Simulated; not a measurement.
Ideal-gas functions of C5HN3 (`N#CC=C(C#N)C#N`) at 400 K and 1 bar, from a frequency run at PBE0-D4/def2-TZVP.

Molar mass 103.08 g/mol, point group Cs (symmetry number 1), electronic degeneracy 1, moments of inertia 141.589, 337.784, 479.373 u Å². Harmonic wavenumbers (cm⁻¹, unscaled): 107, 124, 140, 247, 265, 390, 470, 538, 543, 612, 667, 799, 906, 1046, 1195, 1358, 1660, 2359, 2374, 2385, 3212.

Use S(trans) = R[1.5 ln M + 2.5 ln T − 1.1517]; rotational temperatures θ = 24.2544 K / I; S(rot) = R[ln(√π/σ · √(T³/θAθBθC)) + 1.5]; for each mode x = 1.438777 ν̃/T, S = R[x/(eˣ − 1) − ln(1 − e⁻ˣ)] and H = RT x/(eˣ − 1); 1 cm⁻¹ = 0.0119627 kJ/mol; R = 8.31446 J/(mol·K).

By hand: the entropy, in J/(mol·K).

Translation 172.8. Rotation: θ = 0.1713, 0.0718, 0.0506 K, giving 122.6. Vibration, mode by mode: 16.30, 15.10, 14.11, 9.57, 9.02, 6.15, 4.87, 4.01, 3.96, 3.25, 2.78, 1.91, 1.41, 0.94, 0.61, 0.37, 0.15, 0.02, 0.02, 0.01, 0.00, in all 94.6. Electronic 0.0. Sum 390.0 J/(mol·K).

By hand: H − E and G − E in kJ/mol, counted from the electronic energy.

Zero-point energy ½ × 21397 × 0.0119627 = 128.0; thermal vibration 20.3; translation, rotation and pV give 4 RT = 13.3. H − E = 161.6 kJ/mol, and G − E = 161.6 − 400 × 390.0/1000 = 5.6 kJ/mol.

Vibration gives 24 % of the entropy, 45.5 J/(mol·K) of it from the modes under 150 cm⁻¹: soft modes count most, and the harmonic formula is weakest for them.

Wall-clock times of runs on this molecule (9 atoms): PBE0-D4/def2-TZVP relaxation, 31 s; PBE0-D4/def2-TZVP vibrational analysis, 3.1 min. They ran on 4 threads of Arm Neoverse V1. The hosts were shared with other jobs. The program was a development build.
